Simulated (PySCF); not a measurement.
## H2AlS, SMILES `[AlH2][S+]` (charge 1, multiplicity 3)

These are B3LYP-D3(BJ)/def2-TZVP in PySCF values and carry that method's errors.

```json
{
  "highest_occupied_spin_orbital": "-14.57 eV",
  "total_energy": "-641.5154 Ha",
  "cost": "about 24 core-seconds (a rough figure)"
}
```

```xyz
4

Al    -0.3731     0.0273    -0.4230
S      1.9935    -0.1459     0.0749
H     -0.9534    -1.4162    -0.3478
H     -0.6670     1.5348    -0.6822
```
Charge +1, spin multiplicity 3.
